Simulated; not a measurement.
The gradient vanishes at this geometry of SiH2F (point group Cs).

```xyz
4

Si    -0.2971     0.0000    -0.0066
F     -0.4303     0.0000     1.6311
H     -0.4719     0.0000    -1.5888
H      1.1993     0.0000    -0.0356
```
Charge 0, spin multiplicity 2.

Task: Minimum or saddle, according to B3LYP (VWN5)-D3(BJ)/def2-TZVP, unrestricted as run?

Result: First-order saddle, 2264i cm⁻¹. Vibrational wavenumbers (cm⁻¹): 2264i, 630, 741, 1087, 1584, 2151. The lowest imaginary mode moves mainly H3. Stepping along it and relaxing lowers the energy by 43.5 kcal/mol: the bonds are kept, in a shape that is pyramidal, angles summing to 327° (that point against this one: H–Si 1.49 against 1.50/1.59 Å; sorted bond angles differing by up to 61°, perhaps another electronic state), and the point group is then Cs (minimum). The finite-difference Hessian keeps the D3 coordination weights fixed. At the final point <S²> = 0.75.
